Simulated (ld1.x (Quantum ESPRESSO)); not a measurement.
**Cutoff test, Ir, TM**

- Element: Ir (Z = 77)
- Generator: ld1.x (Quantum ESPRESSO) 7.5
- Type: norm-conserving Troullier–Martins (Kleinman–Bylander form)
- Functional: PBEsol
- Relativity: scalar-relativistic
- Frozen core: [Xe] 4f14
- Valence charge: 9
- Reference configuration: 5d7 6s1 6p0 (charge +1)
- Partial waves: 6s (bound): rc 2.05 bohr; 6p (bound, empty): rc 2.50 bohr; 5d (bound): rc 1.80 bohr
- Local potential: the d channel
- Core correction: a·sin(br)/r model core inside 1.00 bohr

The pseudo-atom Hamiltonian at the reference potential is diagonalised in spherical Bessel functions j_l(qr) that vanish at 20 bohr, with q² up to the cutoff. All-electron valence levels (Ry): 6s -1.0006, 6p -0.5264, 5d -1.1293.

Q: How do the lowest levels (Ry) of each channel move with the cutoff, and are there ghosts?

A:

```json
{"cutoff (Ry)": "8", "s #1": "-1.7591", "s #2": "-0.9651", "p #1": "-0.5257", "p #2": "-0.1494", "p #3": "-0.0289", "d #1": "-0.5692", "f #1": "-0.0537", "Σ f·Δε (mRy)": "3956.7"}
{"cutoff (Ry)": "12", "s #1": "-3.5036", "s #2": "-0.9884", "p #1": "-0.5269", "p #2": "-0.1496", "p #3": "-0.0299", "d #1": "-0.7927", "f #1": "-0.0537", "Σ f·Δε (mRy)": "2368.5"}
{"cutoff (Ry)": "18", "s #1": "-4.5722", "s #2": "-0.9985", "p #1": "-0.8460", "p #2": "-0.5261", "p #3": "-0.1489", "d #1": "-1.0087", "f #1": "-0.0538", "Σ f·Δε (mRy)": "846.4"}
{"cutoff (Ry)": "25", "s #1": "-4.7846", "s #2": "-0.9993", "p #1": "-1.1755", "p #2": "-0.5262", "p #3": "-0.1492", "d #1": "-1.0925", "f #1": "-0.0538", "Σ f·Δε (mRy)": "258.9"}
{"cutoff (Ry)": "30", "s #1": "-4.8102", "s #2": "-0.9995", "p #1": "-1.2188", "p #2": "-0.5263", "p #3": "-0.1493", "d #1": "-1.1177", "f #1": "-0.0538", "Σ f·Δε (mRy)": "82.5"}
{"cutoff (Ry)": "40", "s #1": "-4.8122", "s #2": "-1.0004", "p #1": "-1.2342", "p #2": "-0.5264", "p #3": "-0.1493", "d #1": "-1.1289", "f #1": "-0.0538", "Σ f·Δε (mRy)": "3.3"}
{"cutoff (Ry)": "50", "s #1": "-4.8126", "s #2": "-1.0005", "p #1": "-1.2358", "p #2": "-0.5264", "p #3": "-0.1493", "d #1": "-1.1292", "f #1": "-0.0538", "Σ f·Δε (mRy)": "0.7"}
{"cutoff (Ry)": "60", "s #1": "-4.8127", "s #2": "-1.0006", "p #1": "-1.2359", "p #2": "-0.5264", "p #3": "-0.1493", "d #1": "-1.1293", "f #1": "-0.0538", "Σ f·Δε (mRy)": "0.5"}
{"cutoff (Ry)": "400", "s #1": "-4.8129", "s #2": "-1.0006", "p #1": "-1.2365", "p #2": "-0.5264", "p #3": "-0.1493", "d #1": "-1.1293", "f #1": "-0.0538", "Σ f·Δε (mRy)": "0.0"}
```

Result: ghost states, extra bound levels that the all-electron valence spectrum of the same l lacks: s at -65.5 eV, p at -16.8 eV (a true bound ghost makes a file unfit for plane-wave use); 10 mRy is reached at 40 Ry and 1 mRy at 50 Ry.

The run behind this took 1.9 s on one thread (processor not recorded).
